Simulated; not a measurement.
Breaking the O4–H5 bond in BH3O (SMILES BO) (multiplicity 1 held, fragments rigid). Energies count from the point at 0.963 Å.
Geometry at that point (charge 0, multiplicity 1):
```xyz
5

B     -0.44836    -0.55342     0.06101
H     -0.33819    -1.33753     0.95180
H     -1.30243    -0.64193    -0.77342
O      0.44517     0.45958     0.02793
H      0.32104     1.06992    -0.70687
```

Restricted levels (R-, RO-) in cc, def2 and unpolarised 6-31G sets keep to the state of the molecule at rest. U- levels take the lowest unrestricted solution at each point, which mixes spins at long bonds. Active spaces are followed from a long bond inwards. Curves can end on different states.

Correlated levels freeze the cores.

Programs: an electronic-structure code. Values without a source in brackets are computed.

| level | energy at R = 3.082 Å (eV) |
|---|---|
| R-MP2/cc-pVDZ | 5.529 |
| U-MP2/cc-pVDZ | 4.750 |
| R-SCS-MP2/cc-pVDZ | [?] |
| R-CCSDT/cc-pVDZ | 4.484 |
| R-CCSDT(Q)/cc-pVDZ | 4.395 |
| CASSCF(4,3)/cc-pVDZ | [?] |
| FIC-NEVPT4(SD) on CASSCF(4,3)/cc-pVDZ | 4.584 |
| FIC-MRCISD on CASSCF(4,3)/cc-pVDZ | 4.517 |
| FIC-MRCISD+Q on CASSCF(4,3)/cc-pVDZ | 4.488 |

At so long a bond, perturbation theory and coupled cluster on a restricted closed-shell reference can end too high or turn over, which is a failure of the method and not the bond's true energy.

Q: What belongs in the gaps?

A: 
- R-SCS-MP2/cc-pVDZ, energy at R = 3.082 Å (eV): 5.116
- CASSCF(4,3)/cc-pVDZ, energy at R = 3.082 Å (eV): 4.112

Doubts at one or more of the structures used: a restricted determinant that unrestricted orbitals would lower (R-MP2/cc-pVDZ, R-SCS-MP2/cc-pVDZ, R-CCSDT/cc-pVDZ, R-CCSDT(Q)/cc-pVDZ); a spin-contaminated determinant (U-MP2/cc-pVDZ); other coupled-cluster roots lie near (R-CCSDT/cc-pVDZ, R-CCSDT(Q)/cc-pVDZ); active orbitals that take no part (CASSCF(4,3)/cc-pVDZ, FIC-NEVPT4(SD) on CASSCF(4,3)/cc-pVDZ, FIC-MRCISD on CASSCF(4,3)/cc-pVDZ, FIC-MRCISD+Q on CASSCF(4,3)/cc-pVDZ).
